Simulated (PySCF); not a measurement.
Molfile (atoms numbered from 1):
```
C3H6F3NSi
     RDKit          3D

 14 13  0  0  0  0  0  0  0  0999 V2000
    2.6033    0.6975    1.2262 F   0  0  0  0  0  0  0  0  0  0  0  0
    2.3493   -0.1254    0.2127 C   0  0  0  0  0  0  0  0  0  0  0  0
    3.3185   -1.0203    0.0856 F   0  0  0  0  0  0  0  0  0  0  0  0
    1.2682   -0.0120   -0.5475 C   0  0  0  0  0  0  0  0  0  0  0  0
    1.0850   -0.8923   -1.5499 F   0  0  0  0  0  0  0  0  0  0  0  0
    0.1454    0.9684   -0.3307 C   0  0  0  0  0  0  0  0  0  0  0  0
   -0.9474    0.3934    0.4083 N   0  0  0  0  0  0  0  0  0  0  0  0
   -2.1166   -0.6582   -0.3140 Si  0  0  0  0  0  4  0  0  0  0  0  0
    0.5382    1.8455    0.1929 H   0  0  0  0  0  0  0  0  0  0  0  0
   -0.2301    1.2706   -1.3108 H   0  0  0  0  0  0  0  0  0  0  0  0
   -0.7024    0.2312    1.3736 H   0  0  0  0  0  0  0  0  0  0  0  0
   -2.6049    0.0862   -1.4737 H   0  0  0  0  0  0  0  0  0  0  0  0
   -3.1057   -0.8225    0.7463 H   0  0  0  0  0  0  0  0  0  0  0  0
   -1.6015   -1.9626   -0.7463 H   0  0  0  0  0  0  0  0  0  0  0  0
  1  2  1  0
  2  3  1  0
  2  4  2  3
  4  5  1  0
  4  6  1  0
  6  7  1  0
  7  8  1  0
  6  9  1  0
  6 10  1  0
  7 11  1  0
  8 12  1  0
  8 13  1  0
  8 14  1  0
M  END
```

PySCF 2.14 calculation with shielding tensors at PBE0/pcSseg-1 (GIAO) and coordinates at the GFN2-xTB level; isolated molecule, no relativistic terms, single conformer, averaged over atoms made equivalent by symmetry, fast rotation or ring inversion.

List the cross peaks expected in HSQC, COSY and HMBC spectra.

## Answers



HSQC (one-bond C–H):
```
           δH         δC
3.82 (H9/H10)  47.4 (C6)
```

HMBC (two and three bonds, from the bond graph; two-bond peaks within aromatic rings are usually weak or absent):
```
                δH                      δC
4.71 (H12/H13/H14)               47.4 (C6)
     3.82 (H9/H10)  166.9 (C2), 142.6 (C4)
```

No COSY cross peaks are expected.

Shifts are taken against calculated references (same method and geometry level): $^{1}$H (σref 31.72) and $^{13}$C (σref 186.93) against TMS.

Short H···H contacts in this conformer between protons four or more bonds apart (candidates for NOE cross peaks, intensity ∝ r⁻⁶): H10···H12 2.66 Å.

The OH or NH signal is concentration- and solvent-dependent in practice; the value given is the gas-phase one. Shifts are as computed. Against solution values, carbons near 30 ppm lie about +3 ppm off and those near 130 ppm about +5 ppm (rms about the fit 2.1 ppm; single classes can miss by 10 ppm). Of 1328 compounds with measured shifts, 309 miss one by over three times the rms of a fit or turn the order of signals round; such compounds aren't used in these exercises. Signals without a measured value on file couldn't be tested in this way; 1H shifts scatter by 0.2 ppm about their fit, and single ones miss by 0.5 ppm.

The PBE0/pcSseg-1 NMR shielding run behind this (14 atoms in its input) needed 44 s of wall time on one thread of Arm Neoverse N1, with a peak memory of 0.78 GiB. The host was shared, so the time is rough.
